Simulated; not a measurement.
All-electron atom: U in [Hg] 5f3 6p5.75 6d1 7s2 7d0.25 (fractional occupations, a model configuration).

Method: Dirac Kohn-Sham, LDA (Slater exchange, Perdew-Zunger correlation), spin-unpolarised, spherical densities, finite nucleus; open shells fill j = l - 1/2 first; Fermi nuclear charge, rms radius 5.8571 fm; computed with a radial shooting solver on a logarithmic mesh with Libxc functionals.

Energy parts (hartree):
total: -28050.7040
kinetic: 34287.1449
electron-nucleus: -72340.2424
Hartree: 10466.5901
exchange-correlation: -464.1966

Orbitals (lengths in bohr, moments of r in powers of bohr; <r^-3> diverges for s and p1/2):
1s1/2: occ. 2; eigenvalue (hartree) -4246.828; <1/r> 122.3; <r^2> 0.0002625
2s1/2: occ. 2; eigenvalue (hartree) -793.3259; <1/r> 30.94; <r^2> 0.003865
2p1/2: occ. 2; eigenvalue (hartree) -766.0476; <1/r> 30.94; <r^2> 0.002659
2p3/2: occ. 4; eigenvalue (hartree) -625.5652; <1/r> 22.78; <r^2> 0.003823; <r^-3> 35310
3s1/2: occ. 2; eigenvalue (hartree) -200.2874; <1/r> 11.26; <r^2> 0.02500
3p1/2: occ. 2; eigenvalue (hartree) -187.6578; <1/r> 11.18; <r^2> 0.02243
3p3/2: occ. 4; eigenvalue (hartree) -155.2977; <1/r> 9.026; <r^2> 0.02855; <r^-3> 8754
3d3/2: occ. 4; eigenvalue (hartree) -134.8910; <1/r> 8.932; <r^2> 0.02142; <r^-3> 1559
3d5/2: occ. 6; eigenvalue (hartree) -128.3174; <1/r> 8.497; <r^2> 0.02305; <r^-3> 1200
4s1/2: occ. 2; eigenvalue (hartree) -51.02751; <1/r> 4.830; <r^2> 0.1160
4p1/2: occ. 2; eigenvalue (hartree) -45.30064; <1/r> 4.725; <r^2> 0.1156
4p3/2: occ. 4; eigenvalue (hartree) -36.85491; <1/r> 3.980; <r^2> 0.1433; <r^-3> 2308
4d3/2: occ. 4; eigenvalue (hartree) -27.62193; <1/r> 3.802; <r^2> 0.1427; <r^-3> 385.6
4d5/2: occ. 6; eigenvalue (hartree) -26.06754; <1/r> 3.648; <r^2> 0.1515; <r^-3> 288.7
4f5/2: occ. 6; eigenvalue (hartree) -13.92271; <1/r> 3.382; <r^2> 0.1453; <r^-3> 71.18
4f7/2: occ. 8; eigenvalue (hartree) -13.51774; <1/r> 3.325; <r^2> 0.1497; <r^-3> 66.62
5s1/2: occ. 2; eigenvalue (hartree) -11.38467; <1/r> 2.146; <r^2> 0.4988
5p1/2: occ. 2; eigenvalue (hartree) -9.15052; <1/r> 2.036; <r^2> 0.5418
5p3/2: occ. 4; eigenvalue (hartree) -7.14120; <1/r> 1.758; <r^2> 0.6730; <r^-3> 546.7
5d3/2: occ. 4; eigenvalue (hartree) -3.85200; <1/r> 1.535; <r^2> 0.8569; <r^-3> 75.17
5d5/2: occ. 6; eigenvalue (hartree) -3.55446; <1/r> 1.477; <r^2> 0.9140; <r^-3> 55.45
6s1/2: occ. 2; eigenvalue (hartree) -1.81068; <1/r> 0.9050; <r^2> 2.425
6p1/2: occ. 2; eigenvalue (hartree) -1.16289; <1/r> 0.8009; <r^2> 3.053
6p3/2: occ. 3.75; eigenvalue (hartree) -0.83277; <1/r> 0.6842; <r^2> 4.022; <r^-3> 85.92
7s1/2: occ. 2; eigenvalue (hartree) -0.19943; <1/r> 0.3207; <r^2> 17.30
5f5/2: occ. 3; eigenvalue (hartree) -0.19658; <1/r> 0.9232; <r^2> 2.704; <r^-3> 5.748
5f7/2: occ. 0; eigenvalue (hartree) -0.16586; <1/r> 0.8956; <r^2> 2.923; <r^-3> 5.192
6d3/2: occ. 1; eigenvalue (hartree) -0.14839; <1/r> 0.4282; <r^2> 10.74; <r^-3> 5.243
6d5/2: occ. 0; eigenvalue (hartree) -0.12850; <1/r> 0.4031; <r^2> 12.11; <r^-3> 3.600
7p1/2: occ. 0; eigenvalue (hartree) -0.09238; <1/r> 0.2486; <r^2> 28.69
7p3/2: occ. 0; eigenvalue (hartree) -0.06572; <1/r> 0.2127; <r^2> 39.27; <r^-3> 6.901
7d3/2: occ. 0.25; eigenvalue (hartree) -0.01032; <1/r> 0.05316; <r^2> 516.7; <r^-3> 0.02369
7d5/2: occ. 0; eigenvalue (hartree) -0.01023; <1/r> 0.05238; <r^2> 525.7; <r^-3> 0.01806
6f5/2: occ. 0; eigenvalue (hartree) -0.00372; <1/r> 0.03888; <r^2> 850.1; <r^-3> 0.0001318
6f7/2: occ. 0; eigenvalue (hartree) -0.00372; <1/r> 0.03888; <r^2> 850.2; <r^-3> 0.0001444

The highest occupied level is 7d3/2 at -0.281 eV. The configuration is held as typed, so some empty levels lie below it. Summed over all electrons, <r^2> = 227.4 bohr^2, which gives a Langevin (diamagnetic) susceptibility term of -180 x 10^-6 cm^3/mol.

Timing: the run behind this took 0.26 s (wall time) on one thread of Arm Neoverse V1. The host was shared with other jobs, which can slow a run.
